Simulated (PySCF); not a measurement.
## Pa⁷⁷⁺ (protactinium, charge +77): Hartree-Fock from Schrödinger to Dirac-Coulomb

Occupied: 1s1/2, 2s1/2, 2p1/2, 2p3/2, 3s1/2, 3p1/2. Hartree-Fock calculated with PySCF 2.14 in an even-tempered Gaussian basis (19 s from 14 bohr⁻², ratio 2.3; 17 p from 16 bohr⁻², ratio 2.3), Gaussian nucleus throughout. NR is non-relativistic, sf-X2C the spin-free one-electron X2C Hamiltonian, X2C adds the bare one-electron spin-orbit term, X2C-SNSO screens it by Boettger's factors, DC is four-component Dirac-Coulomb, and the Gaunt term is added at first order (total energies over the DC spinors, levels after relaxing the spinors in that mean field). QED terms are absent. Levels marked empty are virtual spinors of this ion; the basis has s and p functions only, so 3d, which can lie below the n = 4 levels, is absent.

```json
{"Hamiltonian": "X2C", "E (hartree)": "-19389.7774", "E − E(DC) (hartree)": "8.6788", "CPU seconds": "0.65"}
{"Hamiltonian": "X2C-SNSO", "E (hartree)": "-19385.0627", "E − E(DC) (hartree)": "13.3936", "CPU seconds": "0.65"}
{"Hamiltonian": "DC", "E (hartree)": "-19398.4563", "E − E(DC) (hartree)": "0.0000", "CPU seconds": "36"}
{"Hamiltonian": "DC+Gaunt", "E (hartree)": "-19366.9210", "E − E(DC) (hartree)": "31.5352", "CPU seconds": "60"}
```

| level (eV) | X2C | X2C-SNSO | DC | DC+Gaunt |
| --- | --- | --- | --- | --- |
| 1s1/2 | -120517.2 | -120521.4 | -120698.2 | -120202.7 |
| 2s1/2 | -28197.4 | -28198.8 | -28228.1 | -28168.7 |
| 2p1/2 | -27580.9 | -27500.2 | -27526.0 | -27426.7 |
| 2p3/2 | -23746.4 | -23767.3 | -23785.7 | -23726.5 |
| 3s1/2 | -11352.0 | -11352.5 | -11359.7 | -11344.5 |
| 3p1/2 | -11134.8 | -11113.6 | -11120.7 | -11094.9 |
| 3p3/2 (empty) | -9948.0 | -9953.8 | -9957.9 | -9942.8 |
| 4s1/2 (empty) | -5949.6 | -5949.8 | -5952.4 | -5946.6 |

```tsv
interval (eV)	X2C	X2C-SNSO	DC	DC+Gaunt
2p3/2 − 2p1/2	3834	3733	3740	3700
```

Weight of the small component: 1s1/2 0.124, 2s1/2 0.0298, 2p1/2 0.0298, 2p3/2 0.0255, 3s1/2 0.0117, 3p1/2 0.0116, 3p3/2 0.0103, 4s1/2 0.00593.

Koopmans' value for the highest occupied level at DC+Gaunt: 11094.9 eV, against an ionisation energy of 11100 ± 120 eV (theoretical estimate listed by NIST; NIST Atomic Spectra Database, ionization energies); the former lacks relaxation, correlation, QED and recoil.

The whole ladder took 100 s of wall time on 1 thread of Neoverse-N1 (shared host), launched as `OMP_NUM_THREADS=1 python relrun2.py TASK.json OUT` (a driver that calls PySCF for each Hamiltonian).
